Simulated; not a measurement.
Species: Ra III. Configuration: [Rn] (the NIST ground configuration). Calculated with a radial shooting solver on a logarithmic mesh with Libxc functionals: scalar-relativistic Kohn-Sham, r2SCAN, spin-polarised, spherical densities, finite nucleus; meta-GGA in the generalised Kohn-Sham scheme; Fermi nuclear charge, rms radius 5.7211 fm.

Normalised radial functions P(r) = r R(r), r in bohr:

```
   r/bohr * 6p (the largest magnitude, 0.815, reaches the edge; | marks zero)
 0.001034                             *
 0.001204                             *
 0.001391                             *
 0.001619                             *
  0.00187                             *
 0.002176                             *
 0.002513                             *
 0.002926                             *
 0.003379                             *
 0.003934                             *
  0.00458                             |*
 0.005289                             |*
 0.006158                             |*
 0.007111                             |*
 0.008279                             |*
 0.009561                             | *
  0.01113                             | *
  0.01285                             |  *
  0.01496                             |  *
  0.01728                             |  *
  0.02012                             |   *
  0.02324                             |   *
  0.02705                             |    *
  0.03149                             |    *
  0.03637                             |    *
  0.04234                             |   *
  0.04889                             |  *
  0.05692                             |*
  0.06574                            *|
  0.07653                          *  |
  0.08838                        *    |
   0.1029                       *     |
   0.1188                      *      |
   0.1383                        *    |
    0.161                          *  |
    0.186                             |*
   0.2165                             |    *
   0.2501                             |       *
   0.2911                             |        *
   0.3362                             |       *
   0.3914                             |  *
    0.452                          *  |
   0.5262                   *         |
   0.6077               *             |
   0.7075               *             |
    0.817                   *         |
   0.9512                           * |
    1.107                             |       *
    1.279                             |                *
    1.489                             |                       *
    1.719                             |                          *
    2.002                             |                          *
    2.312                             |                      *
    2.691                             |                 *
    3.108                             |            *
    3.618                             |       *
    4.178                             |   *
    4.864                             | *
    5.618                             |*
     6.54                             *
```

6p: eigenvalue -29.107 eV, 4 radial nodes at r = 0.0631, 0.180, 0.419, 0.979 bohr, <r> = 2.06 bohr, 90 % of the charge inside 2.96 bohr.

Timing: the calculation behind this took 0.36 s of wall time on one thread (processor not recorded).
